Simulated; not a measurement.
No II, 101 electrons, occupied as [Rn] 5f14 7s1.

All-electron calculation, non-relativistic Kohn-Sham, LDA (Slater exchange, Perdew-Wang correlation), spin-polarised, spherical densities, point nucleus; open shells are filled with parallel spins first (spin-orbit coupling, left out, can overturn this in heavy ions); relativity is left out, which matters for an element this heavy. Program: a radial shooting solver on a logarithmic mesh with Libxc functionals.

Energy parts (eV):
part                       energy
total                  -892071.81
kinetic                 891850.22
electron-nucleus      -2117470.79
Hartree                 347298.78
exchange-correlation    -13750.03

Orbitals (lengths in bohr, moments of r in powers of bohr; r(max) is where P^2 peaks; r(90%) holds 90 % of the orbital's charge):
orbital,occ.,eigenvalue (eV),r(90%),<r>,r(max),<1/r>
1s up,1,-124397.9,0.0263,0.01482,0.009845,101.4
1s down,1,-124397.9,0.0263,0.01482,0.009845,101.4
2s up,1,-22029.57,0.0945,0.06178,0.05311,24.15
2s down,1,-22029.56,0.0945,0.06178,0.05311,24.15
2p up,3,-21393.56,0.0838,0.05202,0.04104,24.21
2p down,3,-21393.55,0.0838,0.05202,0.04104,24.21
3s up,1,-5736.062,0.222,0.1526,0.1426,9.599
3s down,1,-5736.060,0.222,0.1526,0.1426,9.599
3p up,3,-5416.498,0.214,0.1443,0.1333,9.573
3p down,3,-5416.496,0.214,0.1443,0.1333,9.573
3d up,5,-4817.360,0.191,0.1245,0.1034,9.538
3d down,5,-4817.357,0.191,0.1245,0.1034,9.538
4s up,1,-1519.706,0.454,0.3199,0.3070,4.436
4s down,1,-1519.702,0.454,0.3199,0.3070,4.436
4p up,3,-1366.585,0.456,0.3176,0.3027,4.368
4p down,3,-1366.580,0.456,0.3176,0.3027,4.368
4d up,5,-1078.994,0.456,0.3102,0.2888,4.235
4d down,5,-1078.990,0.456,0.3102,0.2888,4.235
4f up,7,-675.7138,0.443,0.2906,0.2398,4.035
4f down,7,-675.7100,0.443,0.2906,0.2398,4.035
5s up,1,-332.5206,0.904,0.6426,0.6138,2.128
5s down,1,-332.5133,0.904,0.6426,0.6138,2.128
5p up,3,-269.2856,0.942,0.6640,0.6274,2.039
5p down,3,-269.2775,0.942,0.6640,0.6274,2.039
5d up,5,-156.4211,1.05,0.7213,0.6596,1.841
5d down,5,-156.4106,1.05,0.7212,0.6596,1.841
6s up,1,-46.7093,2.13,1.485,1.329,0.8664
6s down,1,-46.6566,2.12,1.483,1.329,0.8672
6p up,3,-29.8309,2.46,1.689,1.461,0.7564
6p down,3,-29.7372,2.45,1.683,1.460,0.7586
5f up,7,-21.9717,1.54,0.9718,0.7570,1.365
5f down,7,-21.9471,1.53,0.9707,0.7570,1.366
7s up,1,-8.4735,5.80,4.040,3.583,0.3048
7s down,0,-7.7374,5.92,4.080,3.562,0.3034

The highest occupied level is 7s up at -8.474 eV. The spin density at the nucleus is 12.18 e/bohr^3 (1s 0.02, 2s 0.01, 3s 0.00, 4s 0.00, 5s -0.01, 6s -0.20, 7s 12.37). Spin moment in Bohr magnetons: 1. The density falls to 0.001 e/bohr^3 at r = 4.56 bohr. Virial ratio -V/T = 2.00025. The electron density at the nucleus is 7.677e+05 e/bohr^3. Summed over all electrons, <r^2> = 72.02 bohr^2, which gives a Langevin (diamagnetic) susceptibility term of -57 x 10^-6 cm^3/mol.

Run time: the calculation behind this took 2.1 s of wall time on one thread (processor not recorded).
